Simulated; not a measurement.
Reactions of Br₂FHSi (`F[SiH](Br)Br`).

Program: an electronic-structure code. Geometries: PBE0-D4/def2-TZVP. ΔE: electronic, gas phase. CCSD(T)/CBS is the MP2 limit (def2-TZVPP, def2-QZVPP) plus CCSD(T) − MP2 in def2-TZVPP, frozen cores. This one scheme is used for every species, atoms too. DFT in def2-TZVPP. No spin–orbit coupling; open shells (•) take unrestricted orbitals. Spin–orbit coupling would lower the free atoms: clearly for Br. Elements past krypton have def2 core potentials. For Br, Mo outer-core shells are correlated without core-valence functions, so the limit isn't a true one: a few kJ/mol of doubt a bond, and 10 to 20 or more in all where bonds break to atoms. Scalar relativity is left out up to krypton. One conformer a species, not always the lowest.

```csv
reaction,MP2/CBS(def2) (kcal/mol),r2SCAN-D4 (kcal/mol),PBE-D4 (kcal/mol)
`F[SiH](Br)Br` + `N[SiH3]` → `F[SiH](Br)N[SiH3]` + HBr,3.2,2.9,3.7
`F[SiH](Br)Br` + H₂ → `Br[SiH2]Br` + H–F,29.1,30.4,27.4
`F[SiH](Br)Br` + CH₃NH₂ → `NC[SiH](F)Br` + HBr,24.3,22.4,21.1
`F[SiH](Br)Br` → `Br[Si]Br` + H–F,69.6,69.2,60.5
`F[SiH](Br)Br` → `FBr` + `[SiH]Br`,169.8,162.0,150.1
`F[SiH](Br)Br` → Br• + `F[SiH]Br`•,107.8,97.8,97.6
`F[SiH](Br)Br` → `F[Si]Br` + HBr,62.1,59.3,52.9
`F[SiH](Br)Br` + `C[O][Mo]([OH])([F])([F])([Cl])[O]C` → `Cl[SiH](Br)Br` + `C[O][Mo]([OH])([F])([F])([F])[O]C`,12.1,6.4,5.6
`F[SiH](Br)Br` + NH₃ → `N[SiH](F)Br` + HBr,6.4,5.4,6.3
```

(1) Give the CCSD(T)/CBS values in the same order. (Best estimate.)

Largest T1 diagnostic: 0.024, for `C[O][Mo]([OH])([F])([F])([Cl])[O]C`.

Results:

(1) The calculation gave: 2.1, 28.0, 22.8, 66.2, 160.2, 102.9, 57.1, 9.1, 5.4 kcal/mol.

Wall times of runs on species here (2 to 16 atoms): PBE-D4/def2-TZVPP single point (19 runs), 0.1 to 10 s each on 2 to 5 threads, plus one NVIDIA H100 GPU for 2 of the runs; PBE0-D4/def2-TZVP vibrational analysis (18 runs), 0.15 s to 4.4 min each on 2 to 5 threads, plus one NVIDIA H100 GPU for 2 of the runs. They ran on various AMD EPYC and Arm Neoverse processors (where recorded). Some hosts and some GPUs were shared with other jobs. The program was a development build.
